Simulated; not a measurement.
The gradient vanishes at this geometry of [AlCl4]− (point group D4h).

```xyz
5

Al     0.0000     0.0000     0.0001
Cl     2.2305     0.0000     0.0000
Cl     0.0000     2.2305     0.0000
Cl    -2.2305     0.0000     0.0000
Cl     0.0000    -2.2305     0.0000
```
Charge -1, spin multiplicity 1.

**Question.** A frequency calculation with PBE/def2-TZVPD, restricted follows. What does it show?

**Answer.** First-order saddle, 92i cm⁻¹. Vibrational wavenumbers (cm⁻¹): 92i, 203, 203, 207, 221, 251, 310, 464, 464. The lowest imaginary mode moves mainly Cl2, Cl3, Cl4, Cl5. Stepping along it and relaxing lowers the energy by 161.7 kJ/mol: the bonds are kept, in a shape that is tetrahedral (that point against this one: Al–Cl 2.17 against 2.23 Å; sorted bond angles differing by up to 71°), and the point group is then Td (minimum).
